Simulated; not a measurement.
Ds, configuration [Rn] 5f14 6d9 7s1 (a chosen configuration; the ground configuration is not known). Calculated with a radial shooting solver on a logarithmic mesh with Libxc functionals: scalar-relativistic Kohn-Sham, SCAN, spin-unpolarised, spherical densities, finite nucleus; meta-GGA in the generalised Kohn-Sham scheme; Fermi nuclear charge, rms radius 6.05 fm (estimated from 0.836 A^(1/3) + 0.57 fm).

Unscreened Slater integrals over Kohn-Sham orbitals (eV).

| integral | value |
|---|---|
| F0(6d,6d) | 12.782 |
| F2(6d,6d) | 6.6129 |
| F4(6d,6d) | 4.3580 |
| F0(6d,7s) | 10.522 |
| G2(6d,7s) | 3.8571 |
| F0(6d,6p) | 15.148 |
| F2(6d,6p) | 7.1223 |
| G1(6d,6p) | 7.8113 |
| G3(6d,6p) | 4.8904 |
| F0(6d,5f) | 16.372 |
| F2(6d,5f) | 4.5564 |
| F4(6d,5f) | 2.2134 |
| G1(6d,5f) | 1.5483 |
| G3(6d,5f) | 1.3663 |
| G5(6d,5f) | 1.0950 |
| F0(7s,7s) | 9.3819 |
| F0(7s,6p) | 11.523 |
| G1(7s,6p) | 1.2294 |
| F0(7s,5f) | 12.046 |
| G3(7s,5f) | 0.46227 |
| F0(6p,6p) | 19.833 |
| F2(6p,6p) | 10.887 |
| F0(6p,5f) | 23.282 |
| F2(6p,5f) | 9.4087 |
| G2(6p,5f) | 4.6354 |
| G4(6p,5f) | 3.6671 |
| F0(5f,5f) | 32.713 |
| F2(5f,5f) | 16.640 |
| F4(5f,5f) | 11.080 |
| F6(5f,5f) | 8.2289 |

Derived for the open shells (J is the average intra-shell exchange parameter used in DFT+U). 6d: Racah B = F2/49 - 5 F4/441 = 0.08555 eV, C = 35 F4/441 = 0.3459 eV, C/B = 4.04, F4/F2 = 0.659, J = (F2 + F4)/14 = 0.7836 eV.

Timing: the run behind this took 0.31 s of wall time on one thread (processor not recorded).
